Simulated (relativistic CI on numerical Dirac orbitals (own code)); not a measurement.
Method of calculation: Dirac-Coulomb-Breit CI, KLI orbitals optimised for each configuration, a model potential for QED, unscaled Slater integrals (own radial code, finite nucleus).

The strongest absorption lines from the ground level of an ion, among the configurations computed and to levels below about 229 eV (vacuum wavelength in Å, gf): 64.788 (2.1), 65.571 (1.5), 66.636 (0.93), 68.090 (0.22), 68.379 (0.26), 70.482 (0.15), 71.167 (0.15), 72.074 (0.2).

**Question.** Which ion is it?
A. Sg33+
B. Mt34+
C. Sg31+
D. Cn37+

**Answer.** C. Sg31+ has 75 electrons and the ground level 5s²5p⁶5d⁷ ⁴F9/2; the strongest line goes to 5s²5p⁶5d⁶5f ⁴G°11/2. The pattern of lines fixes the number of electrons, and along that sequence the line energies rise steadily with the charge (about as its square where n changes within one kind of shell, about linearly where n is kept but much faster in heavy ions where fine structure, which grows about as Z⁴, sets the gap, and irregularly where shells cross), which fixes Z. Configurations outside the model, such as inner-shell arrays, can give stronger lines. At this charge energies of transitions that change n are usually good to better than 1 %, and those within a shell (Δn = 0) to a few per cent. Terms inside the open d or f shell come out 10 to 20 % too wide with unscaled integrals.

LS names give the leading component of a level, which can be under half, so a name can repeat, a term be missing and a line seem to break the LS rules.

Run time: the calculation behind this took 3.3 s on one thread (processor not recorded).
